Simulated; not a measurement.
`CC[O][Ge]([O]C)([O]C)[O]CC`, relaxed with RKS PBE-D4/def2-SVP from a rough embedded geometry. The force threshold is 0.03 eV/Å; the program also tests the step.

The species carries charge 0 and has multiplicity 1.

Start:

```xyz
27

C    -2.098   -1.031   -2.654
C    -0.925   -0.910   -1.769
O    -0.937    0.359   -1.189
Ge    0.566    0.427   -0.013
O     2.026    0.182   -0.982
C     2.118    1.220   -1.958
O     0.547    2.059    0.767
C     1.670    2.096    1.627
O     0.370   -0.807    1.224
C    -0.835   -0.629    1.931
C    -0.982   -1.710    2.983
H    -2.014   -0.208   -3.483
H    -3.076   -0.845   -2.201
H    -2.141   -1.974   -3.209
H    -1.032   -1.719   -0.996
H     0.029   -1.038   -2.367
H     2.182    2.232   -1.490
H     1.261    1.178   -2.673
H     3.041    1.069   -2.513
H     1.627    3.127    2.088
H     1.530    1.332    2.391
H     2.585    1.947    1.088
H    -1.674   -0.733    1.210
H    -0.822    0.342    2.415
H    -0.094   -1.694    3.719
H    -0.986   -2.705    2.471
H    -1.935   -1.567    3.584
```

```json
{"step": "1", "energy (eV)": "-71146.5833", "largest force (eV/Å)": "2.696", "largest move (Å)": "0.000"}
{"step": "2", "energy (eV)": "-71147.1911", "largest force (eV/Å)": "1.345", "largest move (Å)": "0.178"}
{"step": "3", "energy (eV)": "-71147.3140", "largest force (eV/Å)": "0.432", "largest move (Å)": "0.200"}
{"step": "4", "energy (eV)": "-71147.3524", "largest force (eV/Å)": "0.144", "largest move (Å)": "0.200"}
{"step": "5", "energy (eV)": "-71147.3651", "largest force (eV/Å)": "0.229", "largest move (Å)": "0.195"}
{"step": "6", "energy (eV)": "-71147.3687", "largest force (eV/Å)": "0.099", "largest move (Å)": "0.010"}
{"step": "7", "energy (eV)": "-71147.3701", "largest force (eV/Å)": "0.039", "largest move (Å)": "0.026"}
{"step": "8", "energy (eV)": "-71147.3704", "largest force (eV/Å)": "0.012", "largest move (Å)": "0.025"}
```

End:

```xyz
27

C    -2.306   -0.719   -2.774
C    -1.080   -0.877   -1.893
O    -0.859    0.360   -1.201
Ge    0.491    0.433   -0.041
O     2.068    0.068   -0.788
C     2.481    0.869   -1.889
O     0.390    2.103    0.576
C     1.341    2.504    1.556
O     0.370   -0.792    1.247
C    -0.812   -0.794    2.058
C    -0.719   -1.951    3.037
H    -2.157    0.101   -3.504
H    -3.197   -0.474   -2.162
H    -2.509   -1.655   -3.333
H    -1.228   -1.712   -1.168
H    -0.190   -1.145   -2.510
H     2.603    1.942   -1.614
H     1.769    0.819   -2.745
H     3.463    0.487   -2.235
H     1.116    3.554    1.834
H     1.291    1.883    2.479
H     2.388    2.463    1.176
H    -1.725   -0.894    1.424
H    -0.911    0.172    2.608
H     0.180   -1.846    3.677
H    -0.642   -2.914    2.494
H    -1.614   -1.985    3.690
```

Hardware: 11 threads of an AMD EPYC 7R13 on a shared host and a whole NVIDIA H100 80 GB. Wall time 8 s, peak host memory 0.93 GiB.
